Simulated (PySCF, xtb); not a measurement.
Precursor series Zr OCH3-Br. Gas-phase values, no solvent. One relaxed conformer stands for each flexible species; it need not be the lowest.

Quantity: redistribution energy (mixed species minus the weighted end members), in kJ/mol.

Level 1: TPSSh-D3(BJ)/def2-TZVP // r2SCAN-D4/def2-SVP (PySCF)
Level 2: PBE/6-31G* (LANL2DZ on Zr) // r2SCAN-D4/def2-SVP (PySCF)
Level 3: SVWN5/6-31G* (LANL2DZ on Zr) // r2SCAN-D4/def2-SVP (PySCF)
Level 4: GFN2-xTB (xtb)

| species | level 1 | level 2 | level 3 | level 4 |
|---|---|---|---|---|
| 2 of 4 OCH3 replaced by Br: [Zr(OCH3)2(Br)2] | -34.42 | -34.61 | -34.09 | -87.8 |
| 3 of 4 OCH3 replaced by Br: [Zr(OCH3)(Br)3] | -25.66 | -24.71 | -24.35 | -63.6 |
| 1 of 4 OCH3 replaced by Br: [Zr(OCH3)3(Br)] | -25.89 | -27.12 | -26.72 | -69.7 |
